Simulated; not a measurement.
Calculated with an electronic-structure code (gas phase, PBE0-D4/def2-TZVP geometries, no zero-point term in ΔE). CCSD(T)/CBS adds triple-zeta CCSD(T) − MP2 to the extrapolated MP2 energy (def2 sets, frozen cores). Functionals use def2-TZVPP. For Ge outer-core shells are correlated without core-valence functions, which leaves a few kJ/mol of doubt a bond. Scalar relativity is left out up to krypton. Each species was taken in one conformer, which may not be the lowest.

Consider the redistribution: `Cl[SiH2][O][GeH3]` + `C[O][Al]([CH3])[OH]` → `[SiH3][O][GeH3]` + `C[O][Al]([OH])[CH2]Cl`.

Is it downhill or uphill in electronic energy at CCSD(T)/CBS, and by how much? (Estimate.)

Computed: Uphill: ΔE = +190.5 kJ/mol.

What do these levels give: PBE-D4, ωB97M-V, SCS-MP2/def2-TZVPP, SCS-MP2/def2-QZVPP, MP2/CBS(def2), CCSD/CBS(def2)? (An estimate is asked.)

Computed: PBE-D4 184.6, ωB97M-V 191.4, SCS-MP2/def2-TZVPP 188.6, SCS-MP2/def2-QZVPP 190.7, MP2/CBS(def2) 198.0, CCSD/CBS(def2) 191.8 kJ/mol.

Largest T1 diagnostic among the species: 0.012.

From PBE to PBE0 (25 % exact exchange), in def2-TZVPP and without D4, ΔE moves by +4.7 kJ/mol.

Wall-clock times of runs on species here: PBE0-D4/def2-TZVP vibrational analysis (3 runs), 61 s to 7.6 min each. They ran on 2 to 4 threads of Arm Neoverse V2 (where recorded). Some shared hosts; development build.
